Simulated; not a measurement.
Species: Dy IV. Configuration: [Xe] 4f7 5d2 (not the ground configuration). Calculated with a radial shooting solver on a logarithmic mesh with Libxc functionals: scalar-relativistic Kohn-Sham, PW91, spin-unpolarised, spherical densities, finite nucleus; Fermi nuclear charge, rms radius 5.2218 fm.

Unscreened Slater integrals over Kohn-Sham orbitals (cm^-1).

integral    value
F0(5d,5d)  101590
F2(5d,5d)   53504
F4(5d,5d)   35606
F0(5d,4f)  129360
F2(5d,4f)   32825
F4(5d,4f)   15949
G1(5d,4f)   13533
G3(5d,4f)   11672
G5(5d,4f)  9077.9
F0(5d,5p)  115640
F2(5d,5p)   57199
G1(5d,5p)   67897
G3(5d,5p)   42142
F0(5d,5s)  120010
G2(5d,5s)   44146
F0(4f,4f)  275190
F2(4f,4f)  132640
F4(4f,4f)   83598
F6(4f,4f)   60250
F0(4f,5p)  168900
F2(4f,5p)   56886
G2(4f,5p)   26656
G4(4f,5p)   21277
F0(4f,5s)  188030
G3(4f,5s)   32060
F0(5p,5p)  139610
F2(5p,5p)   75519
F0(5p,5s)  148450
G1(5p,5s)   99787
F0(5s,5s)  159780

Derived for the open shells (J is the average intra-shell exchange parameter used in DFT+U). 4f: F4/F2 = 0.630, F6/F2 = 0.454, J = (286 F2 + 195 F4 + 250 F6)/6435 = 10770 cm^-1. 5d: Racah B = F2/49 - 5 F4/441 = 688.2 cm^-1, C = 35 F4/441 = 2826 cm^-1, C/B = 4.11, F4/F2 = 0.665, J = (F2 + F4)/14 = 6365 cm^-1.

Timing: the calculation behind this needed 0.14 s of wall time on one thread (processor not recorded).
